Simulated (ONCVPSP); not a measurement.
# gallium (Ga): ONCV pseudisation with PBE, scalar-relativistic reference atom.

ONCVPSP 4.0.1 was run on this input:

```
# ATOM AND REFERENCE CONFIGURATION
# atsym  z   nc   nv     iexc    psfile
  Ga 31.00    4    4        4      upf
#
#   n    l    f
    1    0    2.00
    2    0    2.00
    2    1    6.00
    3    0    2.00
    3    1    6.00
    3    2   10.00
    4    0    2.00
    4    1    1.00
#
# PSEUDOPOTENTIAL AND OPTIMIZATION
# lmax
    2
#
#   l,   rc,      ep,       ncon, nbas, qcut
    0    2.00    0.00    4    7    2.50
    1    1.00    0.00    5    8   13.80
    2    0.95    0.00    4    9   14.10
#
# LOCAL POTENTIAL
# lloc, lpopt,  rc(5),   dvloc0
    4    5    0.70   -1.00
#
# VANDERBILT-KLEINMAN-BYLANDER PROJECTORs
# l, nproj, debl
    0    2    2.70
    1    2    3.10
    2    2    2.80
#
# MODEL CORE CHARGE
# icmod, fcfact, rcfact
    3    4.50    1.25
#
# LOG DERIVATIVE ANALYSIS
# epsh1, epsh2, depsh
   -5.00    5.00    0.04
#
# OUTPUT GRID
# rlmax, drl
    6.00    0.01
#
# TEST CONFIGURATIONS
# ncnf
    4
# nvcnf
#   n    l    f
    4
    3    1    6.00
    3    2   10.00
    4    0    2.00
    4    1    0.00
#
    4
    3    1    6.00
    3    2   10.00
    4    0    1.00
    4    1    0.00
#
    4
    3    1    6.00
    3    2   10.00
    4    0    0.00
    4    1    0.00
#
    4
    3    1    6.00
    3    2    9.00
    4    0    2.00
    4    1    2.00
#
```

Command:

```bash
oncvpsp.x < Ga.dat > Ga.out
```

The program printed (shortened: citation, most of the input echo, consistency checks and plot data are left out):

```
ONCVPSP  (Optimized Norm-Conservinng Vanderbilt PSeudopotential)
scalar-relativistic version 4.0.1

#   n    l    f        energy (Ha)
    1    0    2.00    -3.7594425E+02
    2    0    2.00    -4.6389588E+01
    2    1    6.00    -4.0381495E+01
    3    0    2.00    -5.4435284E+00
    3    1    6.00    -3.6330117E+00
    3    2   10.00    -7.0391502E-01
    4    0    2.00    -3.2885947E-01
    4    1    1.00    -9.4783800E-02

Reference configufation results
  iterations    31
  all-electron total energy (Ha)   -1.94393780D+03

Begin loop to  construct optimized pseudo wave functions
and semi-local pseudopoentials for all angular momenta

   Wellstate for l =  0  n =  6
     eigenvalue =   2.3711
     asymptotic potential =   2.8711
     half-point radius =  3.6853

Calculating optimized projector #   1

 for l=   0

    Fraction of norm inside rc  0.405160
    Optimizing pswf for qcut=   2.51 a_B^-1,  ecut=   3.14 Ha
    Residual kinetic energy error=  1.71D-02 Ha

    Energy error per electron        Cutoff
         Ha          eV             Ha
         0.01000     0.27211        4.02
         0.00100     0.02721       23.71
         0.00010     0.00272       30.03
         0.00001     0.00027       38.98

Calculating optimized projector #   2

 for l=   0

    Fraction of norm inside rc  0.122022
    Optimizing pswf for qcut=   2.51 a_B^-1,  ecut=   3.14 Ha
    Residual kinetic energy error=  1.74D-01 Ha

    Energy error per electron        Cutoff
         Ha          eV             Ha
         0.01000     0.27211       10.95
         0.00100     0.02721       29.14
         0.00010     0.00272       36.81
         0.00001     0.00027       41.61

Calculating optimized projector #   1

 for l=   1

    Fraction of norm inside rc  0.877753
    Optimizing pswf for qcut=  13.79 a_B^-1,  ecut=  95.15 Ha
    Residual kinetic energy error=  4.49D-06 Ha

    Energy error per electron        Cutoff
         Ha          eV             Ha
         0.01000     0.27211       42.82
         0.00100     0.02721       53.00
         0.00010     0.00272       61.30
         0.00001     0.00027       82.39

Calculating optimized projector #   2

 for l=   1

    Fraction of norm inside rc  0.015502
    Optimizing pswf for qcut=  13.79 a_B^-1,  ecut=  95.15 Ha
    Residual kinetic energy error=  4.25D-07 Ha

    Energy error per electron        Cutoff
         Ha          eV             Ha
         0.01000     0.27211       26.56
         0.00100     0.02721       39.46
         0.00010     0.00272       50.25
         0.00001     0.00027       58.92

   Wellstate for l =  2  n =  5
     eigenvalue =   2.0961
     asymptotic potential =   2.5961
     half-point radius =  3.2990

Calculating optimized projector #   1

 for l=   2

    Fraction of norm inside rc  0.711766
    Optimizing pswf for qcut=  14.12 a_B^-1,  ecut=  99.69 Ha
    Residual kinetic energy error=  2.36D-04 Ha

    Energy error per electron        Cutoff
         Ha          eV             Ha
         0.01000     0.27211       79.06
         0.00100     0.02721       91.36
         0.00010     0.00272      163.60
         0.00001     0.00027      345.08

Calculating optimized projector #   2

 for l=   2

    Fraction of norm inside rc  0.045436
    Optimizing pswf for qcut=  14.12 a_B^-1,  ecut=  99.69 Ha
    Residual kinetic energy error=  1.08D-04 Ha

    Energy error per electron        Cutoff
         Ha          eV             Ha
         0.01000     0.27211       70.76
         0.00100     0.02721       87.16
         0.00010     0.00272      101.01
         0.00001     0.00027      196.54

Construct Vanderbilt / Kleinmman-Bylander projectors

B matrix Hermiticity error, ll=   0
   1   2   -1.4495E-04

  Orthonormal projector coefficients  1.5567E+01  1.7028E+00

B matrix Hermiticity error, ll=   1
   1   2    3.2578E-04

  Orthonormal projector coefficients  1.0875E+01  1.8644E+00

B matrix Hermiticity error, ll=   2
   1   2   -3.5734E-04

  Orthonormal projector coefficients -1.1897E+01 -4.4686E+00

Model core correction analysis
  based on d2Exc/dn_idn_j

d2excae - all-electron derivatives

   -4.082531D-02   -3.209335D-02   -2.651579D-03   -9.958199D-04
   -3.209354D-02   -3.047205D-02   -5.957693D-03   -2.348697D-03
   -2.651326D-03   -5.956985D-03   -3.252014D-02   -2.437352D-02
   -9.957763D-04   -2.348232D-03   -2.437046D-02   -2.832252D-02

d2excps - pseudofunction derivatives with no core correction

   -4.547692D-02   -3.848081D-02   -2.720219D-03   -1.122560D-03
   -3.848102D-02   -3.494833D-02   -6.128067D-03   -2.485933D-03
   -2.719949D-03   -6.127290D-03   -3.228902D-02   -2.435318D-02
   -1.122521D-03   -2.485464D-03   -2.435018D-02   -2.836144D-02

rms 2nd derivative error    2.777893E-03

rmatch, rhocmatch    0.3333   89.5921

Teter function model core charge with specified parameters

d2excps - pseudofunction derivatives with core correction

   -4.313841D-02   -3.754331D-02   -2.682402D-03   -1.036419D-03
   -3.754344D-02   -3.451327D-02   -6.114274D-03   -2.450727D-03
   -2.682131D-03   -6.113499D-03   -3.228854D-02   -2.435174D-02
   -1.036375D-03   -2.450259D-03   -2.434873D-02   -2.835833D-02

rms 2nd derivative error    2.253001E-03

Pseudoatom total energy -199.906947

Diagnostic tests using Vanderbilt-Kleinman-Bylander pseudopotentials
  1 or more projectors used as specified by nproj input data

   l    rcore       rmatch      e in        delta e   norm test  slope test

   0   2.0056193   2.0665143  -0.3288595  -0.0000014   1.0000267   1.0000427
   0   2.0056193   2.0665143   2.3711405   0.0000182   1.0002151   1.0002151

   1   1.0020346   1.0324586  -3.6330117   0.0000084   1.0002382   1.0002656
   1   1.0020346   1.0324586  -0.0947838   0.0000094   1.0001478   1.0001140

   2   0.9552101   0.9842123  -0.7039150  -0.0000176   1.0001861   1.0002027
   2   0.9552101   0.9842123   2.0960850   0.0000029   1.0004597   1.0004597

 Testing for bound ghosts
   n   l    E NL Schr. Eq   E Basis Diag.   E Cutoff

       0                       -6.490646     46.45  WARNING - GHOST(-)
   1   0       -0.328861       -0.325335     46.45

   2   1       -3.633003       -3.632932    302.29
   3   1       -0.094774        0.416598    302.29

   3   2       -0.703933       -0.695025    485.71

 Testing for highly-localized positive-energy ghosts
       l    <radius>/rc     E Basis Diag.   E Cutoff

Test configuration 0

   n   l     f        eae           eps        diff
   1   0  2.0000 -375.94425129
   2   0  2.0000  -46.38958798
   2   1  6.0000  -40.38149478
   3   0  2.0000   -5.44352838
   3   1  6.0000   -3.63301169   -3.63300328    8.40D-06
   3   2 10.0000   -0.70391502   -0.70393260   -1.76D-05
   4   0  2.0000   -0.32885947   -0.32886085   -1.38D-06
   4   1  1.0000   -0.09478380   -0.09477437    9.43D-06

    Total energies and differences
      AE_ref= -1.94393780D+03  AE_tst= -1.94393780D+03  dif=  0.00D+00
      PS_ref= -1.99906947D+02  PS_tst= -1.99906947D+02  dif= -7.39D-13
      PSP excitation error=  7.39D-13

Test configuration 1

   n   l     f        eae           eps        diff
   1   0  2.0000 -376.25088414
   2   0  2.0000  -46.69347132
   2   1  6.0000  -40.68571976
   3   0  2.0000   -5.74784119
   3   1  6.0000   -3.93746457   -3.93750503   -4.05D-05
   3   2 10.0000   -1.00775638   -1.00779459   -3.82D-05
   4   0  2.0000   -0.60019325   -0.60006142    1.32D-04

    Total energies and differences
      AE_ref= -1.94393780D+03  AE_tst= -1.94372876D+03  dif=  2.09D-01
      PS_ref= -1.99906947D+02  PS_tst= -1.99697906D+02  dif=  2.09D-01
      PSP excitation error= -4.07D-06

Test configuration 2

   n   l     f        eae           eps        diff
   1   0  2.0000 -376.70002363
   2   0  2.0000  -47.13262576
   2   1  6.0000  -41.12570041
   3   0  2.0000   -6.19075951
   3   1  6.0000   -4.38038008   -4.37916433    1.22D-03
   3   2 10.0000   -1.44638641   -1.44609865    2.88D-04
   4   0  1.0000   -0.95804225   -0.95838023   -3.38D-04

    Total energies and differences
      AE_ref= -1.94393780D+03  AE_tst= -1.94295231D+03  dif=  9.85D-01
      PS_ref= -1.99906947D+02  PS_tst= -1.98921309D+02  dif=  9.86D-01
      PSP excitation error= -1.47D-04

Test configuration 3

psatom: WARNING lschvkbb convergence error n,l,iter=   3   1   4
ea(ii),et,emin,emax -1.031046E-01 -1.134150E-01 -1.134150E-01 -1.134150E-01
run_config: WARNING for fully non-local PS atom, stg. 1
 WARNING no output for configuration 4

Test configuration 4

   n   l     f        eae           eps        diff
   1   0  2.0000 -376.32655568
   2   0  2.0000  -46.80748735
   2   1  6.0000  -40.79610936
   3   0  2.0000   -5.80519356
   3   1  6.0000   -3.98676464   -3.98813544   -1.37D-03
   3   2  9.0000   -1.03129774   -1.02900597    2.29D-03
   4   0  2.0000   -0.41713965   -0.41683389    3.06D-04
   4   1  2.0000   -0.14286119   -0.14285871    2.48D-06

    Total energies and differences
      AE_ref= -1.94393780D+03  AE_tst= -1.94319124D+03  dif=  7.47D-01
      PS_ref= -1.99906947D+02  PS_tst= -1.99161212D+02  dif=  7.46D-01
      PSP excitation error=  8.22D-04
```

Note: ghosts flagged at negative energy: s at -176.6 eV; no localised positive-energy state flagged. A true bound ghost makes a file unfit for plane-wave use.

The run took about 4.6 s on one core of a shared server CPU.
